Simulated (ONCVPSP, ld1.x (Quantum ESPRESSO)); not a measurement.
# Pseudopotentials across the periodic table

Generated with ld1.x 7.5 (TM, RRKJ, ultrasoft, PAW), atompaw 4.2 or ONCVPSP 4.0.1. The cutoff is in Ry: for ld1.x and atompaw files where the sum of valence levels is converged to 10 mRy in a Bessel basis, for ONCV files where the hardest occupied wave has 1 mHa per electron of residual kinetic energy. The error is the largest all-electron minus pseudo excitation energy over each file’s own four to seven test configurations (ionisations up to +4, promotions, holes and added fractions of an electron), all of which were solved. The labels leave out finer settings (local radius, basis sizes, second energies), which also bear on the numbers. Spin-polarised tests are not counted. The rows are a selection from randomly drawn settings: files with unsolved tests, undetermined cutoffs or missed reference levels are left out.

```tsv
element	potential	cutoff (Ry)	largest error (meV)	bound ghosts
C	PAW, LDA (PZ), non-relativistic, rc 1.45/2.40/2.40 (spd), local smoothed, core correction yes, reference 2s2 2p1.5	12	-9.4	none
F	ONCV, PBE, non-relativistic, rc 0.65/1.15/1.10 (spd), local smoothed, core correction yes, reference 2s2 2p5, qcut 10.1/9.5/10, projectors 2/2/1	114	+634	none
Cl	ONCV, LDA (Perdew-Zunger), scalar-relativistic, rc 1.25/1.55 (sp), local smoothed, core correction yes, reference 3s2 3p5, qcut 4.1/6.4, projectors 2/2	116	+232	none
Cr	ONCV, PBE, scalar-relativistic, rc 1.80/1.30/1.90/1.90 (spdf), local smoothed, core correction yes, reference 3s2 3p6 3d5 4s0.5, qcut 6/13.1/8.7/5.5, projectors 2/2/2/2	55	+40	none
Ga	ONCV, LDA (Perdew-Wang 92), scalar-relativistic, rc 1.90/1.90 (sp), local smoothed, core correction no, reference 4s2 4p1, qcut 2.8/4, projectors 2/2	42	+116	none
Cm	RRKJ, PBE, non-relativistic, rc 4.00/4.20/2.20/1.50 (spdf), local s, core correction yes, reference 5f7 6d1 7s1 7p1	100	-880	none
```

**Question.** Fill in the row for Mo: ONCV, PBEsol, fully relativistic, rc 3.15/1.80/1.55 (spd), local smoothed, core correction no, reference 4p6 4d5 5s0.75, qcut 2.6/6.3/5.3, projectors 2/2/1.

**Answer.** cutoff 92 Ry, largest error -38 meV, bound ghosts: none.

Run times: 7 timed runs behind this took 2.1 to 5 s of wall time each (median 2.6 s), on one thread (processor not recorded).
